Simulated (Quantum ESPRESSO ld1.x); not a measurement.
ld1.x (Quantum ESPRESSO 7.5) input

```
 &input
    zed=90.0,
    iswitch=1,
    rel=2,
    dft='REVPBE',
    config='[Hg] 5f1 6p5 6d2 7s0 7p0',
    rel_dist='energy',
    verbosity='high',
    lsmall=.true.,
    prefix='ld1',
    max_out_wfc=37,
    file_charge='ld1.rho',
 /
```

It prints (banner and zero overlaps left out):

```
     Program LD1 v.7.5 starts

     --------------------------- All-electron run ----------------------------

     dirac relativistic calculation

     atomic number is 90.00
     dft =REVPBE   lsd =0 sic =0 latt =0  beta=0.20 tr2=1.0E-14
     Exchange-correlation= REVPBE
                           (   1   4   4   4   0   0   0)
     mesh =2139 r(mesh) =  99.90206 a.u. xmin = -8.00 dx = 0.00800
     1 Ry =  13.60569312 eV, c = 137.03599908

     n l j   nl                  e(Ry)          e(Ha)          e(eV)
     Spin orbit split results
     1 0 0.5 1S 1( 2.00)   -8072.388717028   -4036.194358514-109830.4436534
     2 0 0.5 2S 1( 2.00)   -1495.815091835    -747.907545918 -20351.6011083
     2 1 0.5 2P 1( 2.00)   -1440.933812306    -720.466906153 -19604.9032608
     2 1 1.5 2P 1( 4.00)   -1188.479541961    -594.239770980 -16170.0879309
     3 0 0.5 3S 1( 2.00)    -375.356955141    -187.678477570  -5106.9915432
     3 1 0.5 3P 1( 2.00)    -350.525760256    -175.262880128  -4769.1459258
     3 1 1.5 3P 1( 4.00)    -292.699030091    -146.349515045  -3982.3731808
     4 0 0.5 4S 1( 2.00)     -94.925205137     -47.462602569  -1291.5232107
     4 1 0.5 4P 1( 2.00)     -83.832191929     -41.916095964  -1140.5950772
     4 1 1.5 4P 1( 4.00)     -68.931406190     -34.465703095   -937.8595592
     3 2 1.5 3D 1( 4.00)    -253.243651237    -126.621825619  -3445.5554041
     3 2 2.5 3D 1( 6.00)    -241.384778090    -120.692389045  -3284.2072153
     5 0 0.5 5S 1( 2.00)     -21.479945460     -10.739972730   -292.2495462
     5 1 0.5 5P 1( 2.00)     -17.267560454      -8.633780227   -234.9371285
     5 1 1.5 5P 1( 4.00)     -13.863745895      -6.931872947   -188.6258722
     4 2 1.5 4D 1( 4.00)     -51.222329830     -25.611164915   -696.9153007
     4 2 2.5 4D 1( 6.00)     -48.467877233     -24.233938616   -659.4390639
     6 0 0.5 6S 1( 2.00)      -4.208325825      -2.104162912    -57.2571897
     5 2 1.5 5D 1( 4.00)      -7.724629866      -3.862314933   -105.0989434
     5 2 2.5 5D 1( 6.00)      -7.225990526      -3.612995263    -98.3146096
     4 3 2.5 4F 1( 6.00)     -25.241040787     -12.620520393   -343.4218550
     4 3 3.5 4F 1( 8.00)     -24.538948324     -12.269474162   -333.8694005
     5 3 2.5 5F 1( 1.00)      -1.136233340      -0.568116670    -15.4592421
     5 3 3.5 5F 1( 0.00)      -1.090070509      -0.545035255    -14.8311648
     6 1 0.5 6P 1( 2.00)      -3.010140777      -1.505070389    -40.9550517
     6 1 1.5 6P 1( 3.00)      -2.446051417      -1.223025708    -33.2802249
     6 2 1.5 6D 1( 2.00)      -1.091946372      -0.545973186    -14.8566873
     6 2 2.5 6D 1( 0.00)      -1.044480306      -0.522240153    -14.2108785
     7 0 0.5 7S 1( 0.00)      -1.080686467      -0.540343234    -14.7034884
     7 1 0.5 7P 1( 0.00)      -0.809072545      -0.404536272    -11.0079928
     7 1 1.5 7P 1( 0.00)      -0.721989937      -0.360994969     -9.8231735
     Averaged results
     1 0     1S 1( 2.00)   -8072.388717028   -4036.194358514-109830.4436534
     2 0     2S 1( 2.00)   -1495.815091835    -747.907545918 -20351.6011083
     2 1     2P 1( 6.00)   -1272.630965409    -636.315482705 -17315.0263742
     3 0     3S 1( 2.00)    -375.356955141    -187.678477570  -5106.9915432
     3 1     3P 1( 6.00)    -311.974606813    -155.987303406  -4244.6307625
     4 0     4S 1( 2.00)     -94.925205137     -47.462602569  -1291.5232107
     4 1     4P 1( 6.00)     -73.898334770     -36.949167385  -1005.4380652
     3 2     3D 1(10.00)    -246.128327349    -123.064163674  -3348.7464908
     5 0     5S 1( 2.00)     -21.479945460     -10.739972730   -292.2495462
     5 1     5P 1( 6.00)     -14.998350748      -7.499175374   -204.0629576
     4 2     4D 1(10.00)     -49.569658271     -24.784829136   -674.4295587
     6 0     6S 1( 2.00)      -4.208325825      -2.104162912    -57.2571897
     5 2     5D 1(10.00)      -7.425446262      -3.712723131   -101.0283431
     4 3     4F 1(14.00)     -24.839845093     -12.419922547   -337.9633096
     5 3     5F 1( 1.00)      -1.109854579      -0.554927290    -15.1003408
     6 1     6P 1( 5.00)      -2.634081204      -1.317040602    -35.8385005
     6 2     6D 1( 2.00)      -1.063466732      -0.531733366    -14.4692020
     7 0     7S 1( 0.00)      -1.080686467      -0.540343234    -14.7034884
     7 1     7P 1( 0.00)      -0.751017473      -0.375508737    -10.2181133

     final scf error:  8.6E-15 reached in  30 iterations

     Etot =  -53071.423514 Ry,  -26535.711757 Ha, -722073.501932 eV

     Ekin =   64377.783340 Ry,   32188.891670 Ha,  875904.364061 eV
     Encl = -136318.939485 Ry,  -68159.469742 Ha,-1854713.657484 eV
     Eh   =   19789.411489 Ry,    9894.705745 Ha,  269248.659810 eV
     Exc  =    -919.678858 Ry,    -459.839429 Ha,  -12512.868319 eV

     normalization and overlap integrals

     s(1S/1S) =  1.000000  <r> =   0.0141  <r2> =    0.0003  r(max) =   0.0085
     LC norm =  0.87871705 + SC norm =  0.12128295 =  1.00000000
     s(2S/2S) =  1.000000  <r> =   0.0584  <r2> =    0.0041  r(max) =   0.0500
     LC norm =  0.97155345 + SC norm =  0.02844655 =  1.00000000
     s(2P/2P) =  1.000000  <r> =   0.0475  <r2> =    0.0028  r(max) =   0.0366
     LC norm =  0.97145483 + SC norm =  0.02854517 =  1.00000000
     s(2P/2P) =  1.000000  <r> =   0.0574  <r2> =    0.0040  r(max) =   0.0447
     LC norm =  0.97566522 + SC norm =  0.02433478 =  1.00000000
     s(3S/3S) =  1.000000  <r> =   0.1520  <r2> =    0.0266  r(max) =   0.1414
     LC norm =  0.99027243 + SC norm =  0.00972757 =  1.00000000
     s(3P/3P) =  1.000000  <r> =   0.1430  <r2> =    0.0240  r(max) =   0.1316
     LC norm =  0.99032736 + SC norm =  0.00967264 =  1.00000000
     s(3P/3P) =  1.000000  <r> =   0.1610  <r2> =    0.0301  r(max) =   0.1484
     LC norm =  0.99156210 + SC norm =  0.00843790 =  1.00000000
     s(4S/4S) =  1.000000  <r> =   0.3314  <r2> =    0.1241  r(max) =   0.3148
     LC norm =  0.99650665 + SC norm =  0.00349335 =  1.00000000
     s(4P/4P) =  1.000000  <r> =   0.3303  <r2> =    0.1243  r(max) =   0.3123
     LC norm =  0.99660969 + SC norm =  0.00339031 =  1.00000000
     s(4P/4P) =  1.000000  <r> =   0.3663  <r2> =    0.1525  r(max) =   0.3465
     LC norm =  0.99708449 + SC norm =  0.00291551 =  1.00000000
     s(3D/3D) =  1.000000  <r> =   0.1390  <r2> =    0.0227  r(max) =   0.1149
     LC norm =  0.99167124 + SC norm =  0.00832876 =  1.00000000
     s(3D/3D) =  1.000000  <r> =   0.1443  <r2> =    0.0243  r(max) =   0.1186
     LC norm =  0.99198446 + SC norm =  0.00801554 =  1.00000000
     s(5S/5S) =  1.000000  <r> =   0.6983  <r2> =    0.5452  r(max) =   0.6625
     LC norm =  0.99891091 + SC norm =  0.00108909 =  1.00000000
     s(5P/5P) =  1.000000  <r> =   0.7294  <r2> =    0.5974  r(max) =   0.6840
     LC norm =  0.99900375 + SC norm =  0.00099625 =  1.00000000
     s(5P/5P) =  1.000000  <r> =   0.8087  <r2> =    0.7340  r(max) =   0.7529
     LC norm =  0.99916179 + SC norm =  0.00083821 =  1.00000000
     s(4D/4D) =  1.000000  <r> =   0.3643  <r2> =    0.1530  r(max) =   0.3329
     LC norm =  0.99729302 + SC norm =  0.00270698 =  1.00000000
     s(4D/4D) =  1.000000  <r> =   0.3752  <r2> =    0.1621  r(max) =   0.3438
     LC norm =  0.99740964 + SC norm =  0.00259036 =  1.00000000
     s(6S/6S) =  1.000000  <r> =   1.5469  <r2> =    2.6699  r(max) =   1.4165
     LC norm =  0.99973755 + SC norm =  0.00026245 =  1.00000000
     s(5D/5D) =  1.000000  <r> =   0.9161  <r2> =    0.9537  r(max) =   0.8222
     LC norm =  0.99934821 + SC norm =  0.00065179 =  1.00000000
     s(5D/5D) =  1.000000  <r> =   0.9448  <r2> =    1.0145  r(max) =   0.8489
     LC norm =  0.99938255 + SC norm =  0.00061745 =  1.00000000
     s(4F/4F) =  1.000000  <r> =   0.3677  <r2> =    0.1589  r(max) =   0.2953
     LC norm =  0.99775375 + SC norm =  0.00224625 =  1.00000000
     s(4F/4F) =  1.000000  <r> =   0.3732  <r2> =    0.1635  r(max) =   0.2977
     LC norm =  0.99780142 + SC norm =  0.00219858 =  1.00000000
     s(5F/5F) =  1.000000  <r> =   1.5885  <r2> =    3.1029  r(max) =   1.1505
     LC norm =  0.99975660 + SC norm =  0.00024340 =  1.00000000
     s(5F/5F) =  1.000000  <r> =   1.6300  <r2> =    3.2738  r(max) =   1.1784
     LC norm =  0.99976748 + SC norm =  0.00023252 =  1.00000000
     s(6P/6P) =  1.000000  <r> =   1.7291  <r2> =    3.3514  r(max) =   1.5592
     LC norm =  0.99979095 + SC norm =  0.00020905 =  1.00000000
     s(6P/6P) =  1.000000  <r> =   1.9455  <r2> =    4.2416  r(max) =   1.7440
     LC norm =  0.99983414 + SC norm =  0.00016586 =  1.00000000
     s(6D/6D) =  1.000000  <r> =   2.7422  <r2> =    8.5763  r(max) =   2.3076
     LC norm =  0.99991754 + SC norm =  0.00008246 =  1.00000000
     s(6D/6D) =  1.000000  <r> =   2.8410  <r2> =    9.2033  r(max) =   2.4017
     LC norm =  0.99992301 + SC norm =  0.00007699 =  1.00000000
     s(7S/7S) =  1.000000  <r> =   3.6216  <r2> =   14.6083  r(max) =   3.3075
     LC norm =  0.99994735 + SC norm =  0.00005265 =  1.00000000
     s(7P/7P) =  1.000000  <r> =   4.2807  <r2> =   20.4070  r(max) =   3.8814
     LC norm =  0.99996235 + SC norm =  0.00003765 =  1.00000000
     s(7P/7P) =  1.000000  <r> =   4.7251  <r2> =   24.7869  r(max) =   4.3414
     LC norm =  0.99996867 + SC norm =  0.00003133 =  1.00000000

     LC charge = 87.29360141 + SC charge =  0.70639859 = 88.00000000

     ------------------------ End of All-electron run ------------------------
```

Run on one thread of a shared host, so times are rough (Intel(R) Xeon(R) Processor @ 2.60GHz): 0.94 s of CPU time, 0.97 s wall, 30 iterations on 2139 mesh points.
